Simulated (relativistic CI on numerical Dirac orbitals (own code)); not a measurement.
**Electric-dipole transitions in Fr XLVIII**

These numbers are calculated, not measured: Dirac-Coulomb-Breit CI, separate exchange-only KLI orbitals for each configuration, a model potential for QED, unscaled Slater integrals (own radial code, finite nucleus).

CI space (outside the closed core [Ar] 3d10): 4s2 4p6 4d4, 4s2 4p6 4d3 4f, 4s2 4p5 4d5, 4s 4p6 4d5, 4s 4p6 4d4 4f, 4s2 4p6 4d3 5s, 4s2 4p6 4d3 5d, 4s2 4p6 4d3 5g, 4p6 4d6, 4p5 4d7, 4s2 4p6 4d2 5s2, 4s2 4p6 4d 4f 5s2, 4s 4p6 4d2 4f 5s2, 4s2 4p6 4d 5s2 5d. Double excitations out of closed p, d and f shells are left out; levels of such configurations are missing from the list, as are those of other unlisted configurations, and high levels can miss mixing partners.

```tsv
λ vac (Å)	Lower	Upper	A (s⁻¹)	E lower (eV)	E upper (eV)
37.002	4s2 4p6 4d4 5D_1 [2]	4s2 4p6 4d3 4f 3P°_1 [198]	4.94e+11	38.469	373.540
37.119	4s2 4p6 4d4 5D_1 [2]	4s2 4p6 4d3 4f 3P°_1 [194]	9.10e+11	38.469	372.487
37.121	4s2 4p6 4d4 5D_1 [2]	4s2 4p6 4d3 4f 3P°_2 [193]	8.73e+11	38.469	372.473
37.283	4s2 4p6 4d4 5D_1 [2]	4s2 4p6 4d3 4f 3F°_2 [188]	6.03e+11	38.469	371.014
37.302	4s2 4p6 4d4 3P_0 [1]	4s2 4p6 4d3 4f 3D°_1 [95]	3.55e+12	0.000	332.378
37.394	4s2 4p6 4d4 3P_0 [1]	4s2 4p5 4d5 5P°_1 [91]	1.93e+12	0.000	331.565
37.414	4s2 4p6 4d4 5D_1 [2]	4s2 4p6 4d3 4f 5D°_0 [186]	4.85e+12	38.469	369.855
37.546	4s2 4p6 4d4 5D_1 [2]	4s2 4p6 4d3 4f 3D°_2 [183]	1.46e+12	38.469	368.693
37.598	4s2 4p6 4d4 5D_1 [2]	4s2 4p6 4d3 4f 5P°_1 [182]	4.06e+12	38.469	368.233
37.630	4s2 4p6 4d4 3F_4 [3]	4s2 4p6 4d3 4f 3D°_3 [200]	7.24e+11	45.145	374.632
37.682	4s2 4p6 4d4 3F_4 [3]	4s2 4p6 4d3 4f 3I°_5 [199]	1.49e+12	45.145	374.176
37.788	4s2 4p6 4d4 5D_2 [4]	4s2 4p6 4d3 4f 3D°_3 [200]	1.40e+12	46.526	374.632
37.844	4s2 4p6 4d4 3F_4 [3]	4s2 4p6 4d3 4f 3F°_4 [195]	3.67e+12	45.145	372.768
37.914	4s2 4p6 4d4 5D_2 [4]	4s2 4p6 4d3 4f 3P°_1 [198]	1.27e+12	46.526	373.540
37.977	4s2 4p6 4d4 3F_3 [5]	4s2 4p6 4d3 4f 3D°_3 [200]	4.73e+11	48.159	374.632
38.038	4s2 4p6 4d4 5D_2 [4]	4s2 4p6 4d3 4f 3P°_2 [193]	5.91e+11	46.526	372.473
38.165	4s2 4p6 4d4 5D_2 [4]	4s2 4p5 4d5 3D°_3 [190]	3.18e+11	46.526	371.390
38.195	4s2 4p6 4d4 3F_3 [5]	4s2 4p6 4d3 4f 3F°_4 [195]	7.19e+11	48.159	372.768
38.201	4s2 4p6 4d4 3F_4 [3]	4s2 4p5 4d5 3G°_5 [185]	1.46e+11	45.145	369.706
38.402	4s2 4p6 4d4 3F_3 [5]	4s2 4p6 4d3 4f 3F°_2 [188]	6.31e+11	48.159	371.014
38.481	4s2 4p6 4d4 3F_3 [5]	4s2 4p6 4d3 4f 3F°_4 [187]	3.01e+11	48.159	370.355
38.681	4s2 4p6 4d4 3F_3 [5]	4s2 4p6 4d3 4f 3D°_2 [183]	9.07e+11	48.159	368.693
39.217	4s2 4p6 4d4 5D_2 [4]	4s2 4p5 4d5 3D°_3 [172]	3.56e+11	46.526	362.674
40.758	4s2 4p6 4d4 5D_1 [2]	4s2 4p6 4d3 4f 3P°_2 [122]	6.24e+11	38.469	342.665
40.927	4s2 4p6 4d4 3F_4 [3]	4s2 4p6 4d3 4f 3F°_3 [134]	2.19e+11	45.145	348.089
41.689	4s2 4p6 4d4 3F_4 [3]	4s2 4p6 4d3 4f 3D°_3 [121]	4.62e+11	45.145	342.551
41.867	4s2 4p6 4d4 5D_2 [4]	4s2 4p6 4d3 4f 3P°_2 [122]	3.31e+11	46.526	342.665
43.211	4s2 4p6 4d4 3H_4 [8]	4s2 4p6 4d3 4f 3F°_4 [187]	2.84e+11	83.431	370.355
43.680	4s2 4p6 4d4 3H_5 [10]	4s2 4p6 4d3 4f 3F°_4 [187]	6.07e+11	86.508	370.355
43.780	4s2 4p6 4d4 3H_5 [10]	4s2 4p5 4d5 3G°_5 [185]	3.03e+11	86.508	369.706
44.073	4s2 4p6 4d4 1I_6 [11]	4s2 4p5 4d5 3G°_5 [185]	8.74e+11	88.392	369.706
44.400	4s2 4p6 4d4 3H_4 [8]	4s2 4p5 4d5 3D°_3 [172]	2.37e+11	83.431	362.674
45.358	4s2 4p6 4d4 1I_6 [11]	4s2 4p6 4d3 4f 3K°_6 [170]	2.78e+11	88.392	361.740
45.360	4s2 4p6 4d4 3F_4 [3]	4s2 4p6 4d3 4f 3G°_4 [77]	1.29e+11	45.145	318.480
45.750	4s2 4p6 4d4 3F_4 [3]	4s2 4p5 4d5 3F°_3 [72]	4.21e+11	45.145	316.146
45.780	4s2 4p6 4d4 3F_3 [5]	4s2 4p5 4d5 3D°_2 [78]	4.46e+11	48.159	318.987
45.821	4s2 4p6 4d4 3F_3 [13]	4s2 4p6 4d3 4f 5G°_4 [167]	2.39e+11	90.313	360.895
45.823	4s2 4p6 4d4 3F_4 [17]	4s2 4p6 4d3 4f 3F°_4 [189]	3.56e+11	100.769	371.344
45.866	4s2 4p6 4d4 3F_3 [5]	4s2 4p6 4d3 4f 3G°_4 [77]	1.85e+11	48.159	318.480
45.900	4s2 4p6 4d4 1I_6 [11]	4s2 4p6 4d3 4f 3K°_7 [162]	2.68e+11	88.392	358.508
45.911	4s2 4p6 4d4 3F_3 [5]	4s2 4p6 4d3 4f 3F°_3 [76]	2.06e+11	48.159	318.213
45.967	4s2 4p6 4d4 3H_5 [10]	4s2 4p6 4d3 4f 3I°_6 [156]	1.33e+11	86.508	356.230
46.421	4s2 4p6 4d4 3F_4 [3]	4s2 4p5 4d5 3G°_5 [69]	1.69e+11	45.145	312.231
46.486	4s2 4p6 4d4 3F_4 [3]	4s2 4p5 4d5 3G°_4 [68]	1.63e+11	45.145	311.856
46.805	4s2 4p6 4d4 3P_0 [1]	4s2 4p5 4d5 3D°_1 [38]	2.72e+11	0.000	264.897
```

Terms are leading LS components. Brackets give the number of a level in order of energy, since labels repeat. The list gives strong lines, with weight on those to low levels, without lines whose two gauges differ by over a factor of 2.5, among the lowest 200 of 2007 levels, so that lines to higher ones, which can be the strongest, are missing. Levels whose partners in the same complex of configurations lie outside the list can be far off, and so can their lines. Rates are taken at the computed energies, electric ones in the length gauge.

At this charge energies of transitions that change n are usually good to better than 1 %, and those within a shell (Δn = 0) to a few per cent.

LS names give the leading component of a level, which can be under half, so a name can repeat, a term be missing and a line seem to break the LS rules.

Timing: the calculation behind this took 1.4 s of wall time on one thread of Arm Neoverse V2. The host was shared, so the time is rough.
